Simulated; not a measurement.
Relaxations of different proposals for one formula. WF4(OH), drawn as [OH][W]([F])([F])([F])[F]. Multiplicity 2 throughout.

Atoms are numbered as in this geometry, which each start damages in one way:

```xyz
7

W     -0.0428    -0.3728    -0.0428
F      1.5455    -1.2345    -0.4228
F     -1.2179     0.2253     1.3965
F     -1.6354     0.2028    -1.0011
F     -0.7368    -2.0677    -0.0971
O      0.8482     1.1836     0.0301
H      1.2391     2.0632     0.1372
```
Charge 0, spin multiplicity 2.

Level of theory: PBE0/def2-TZVP with def2 ECPs, unrestricted.

```
                                          start  first stationary point  final structure  point group  ΔE (kcal/mol)
-  --------------------------------------------  ----------------------  ---------------  -----------  -------------
A                 bond W1-F5 stretched by 0.9 A                 minimum       same bonds           Cs            0.0
B  every atom displaced at random, sigma 0.10 A                 minimum       same bonds           Cs            0.0
C  every atom displaced at random, sigma 0.30 A                 minimum       same bonds           Cs            0.0
D  every atom displaced at random, sigma 0.20 A                 minimum       same bonds           Cs            0.0
E                all coordinates scaled by 0.88                 minimum       same bonds           Cs            0.0
F                all coordinates scaled by 1.25                 minimum       same bonds           Cs            0.0
G              positions of W1 and F4 exchanged                 minimum       same bonds           Cs            0.0
```

ΔE is the electronic energy of the final structure above the lowest one found. Bonds are judged by distance (1.2 times the sum of covalent radii, 1.32 for bridging hydrogen, 1.5 where pieces are held stiffly; atoms across a flat four-ring of two O, N, S or halogen bridges, and doubly bridged s-block atoms, are not joined). An optimiser finds the nearest stationary point, so a lower structure may exist.
Spin–orbit coupling is left out, which matters for heavy atoms. The multiplicity was held at 2; other spin states were not compared, and one may lie lower.
